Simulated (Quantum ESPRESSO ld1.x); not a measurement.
Problem. All-electron atom: the neptunium ion Np+ in [Hg] 5f4 6p5.5 6d1 7s1 7p0.5 (fractional occupations, a model configuration). Calculated with ld1.x of Quantum ESPRESSO 7.5: Dirac Kohn-Sham, PW91, spin-unpolarised, spherical densities, point nucleus; open shells fill j = l - 1/2 first. Some entries of the table are withheld. Estimate them.

| orbital | occ. | eigenvalue (hartree) | <1/r> (bohr^-1) | r(max) (bohr) |
|---|---|---|---|---|
| 1s1/2 | 2 | -4371.53 | 125.5 | 0.0079 |
| 2s1/2 | 2 | -820.007 | 31.79 | 0.048 |
| 2p1/2 | 2 | -790.775 | 31.66 | 0.035 |
| 2p3/2 | 4 | -642.194 | 23.08 | 0.043 |
| 3s1/2 | 2 | -207.958 | (1) | 0.135 |
| 3p1/2 | 2 | -194.717 | 11.43 | 0.124 |
| 3p3/2 | 4 | -160.382 | 9.158 | 0.142 |
| 3d3/2 | 4 | -139.592 | 9.062 | 0.110 |
| 3d5/2 | 6 | -132.673 | 8.610 | 0.115 |
| 4s1/2 | 2 | -53.5746 | 4.946 | 0.300 |
| 4p1/2 | 2 | -47.5987 | 4.829 | 0.295 |
| 4p3/2 | 4 | -38.5973 | 4.049 | 0.330 |
| 4d3/2 | 4 | (2) | 3.870 | 0.317 |
| 4d5/2 | 6 | (3) | 3.711 | 0.327 |
| 4f5/2 | 6 | -15.0438 | 3.449 | 0.279 |
| 4f7/2 | 8 | -14.6102 | 3.389 | 0.283 |
| 5s1/2 | 2 | -12.2139 | 2.200 | 0.621 |
| 5p1/2 | 2 | (4) | 2.087 | (5) |
| 5p3/2 | 4 | (6) | 1.796 | (7) |
| 5d3/2 | 4 | -4.31120 | 1.574 | 0.764 |
| 5d5/2 | 6 | -3.99042 | 1.514 | 0.789 |
| 6s1/2 | 2 | -2.12270 | 0.9297 | (8) |
| 6p1/2 | 2 | (9) | 0.8241 | 1.44 |
| 6p3/2 | 3.5 | (10) | 0.7033 | 1.63 |
| 5f5/2 | 4 | -0.46456 | 0.9812 | 1.01 |
| 5f7/2 | 0 | -0.42849 | 0.9546 | 1.03 |
| 7s1/2 | 1 | -0.37873 | 0.3492 | 3.23 |
| 6d3/2 | 1 | -0.34881 | 0.4673 | 2.20 |
| 6d5/2 | 0 | -0.32384 | 0.4441 | 2.31 |
| 7p1/2 | 0.5 | -0.24881 | 0.2840 | 3.85 |
| 7p3/2 | 0 | -0.20918 | 0.2487 | 4.37 |
| 7d3/2 | 0 | -0.08978 | 0.1627 | 7.36 |
| 7d5/2 | 0 | -0.08644 | 0.1595 | 7.47 |
| 6f5/2 | 0 | -0.04970 | 0.1312 | 7.84 |
| 6f7/2 | 0 | -0.04938 | 0.1307 | 7.84 |

Solution. 
(1) 3s1/2 <1/r> (bohr^-1): 11.54
(2) 4d3/2 eigenvalue (hartree): -29.1345
(3) 4d5/2 eigenvalue (hartree): -27.4859
(4) 5p1/2 eigenvalue (hartree): -9.87824
(5) 5p1/2 r(max) (bohr): 0.641
(6) 5p3/2 eigenvalue (hartree): -7.71939
(7) 5p3/2 r(max) (bohr): 0.711
(8) 6s1/2 r(max) (bohr): 1.32
(9) 6p1/2 eigenvalue (hartree): -1.44160
(10) 6p3/2 eigenvalue (hartree): -1.08362

Run time: the calculation behind this took 0.92 s (wall time) on one thread (processor not recorded).
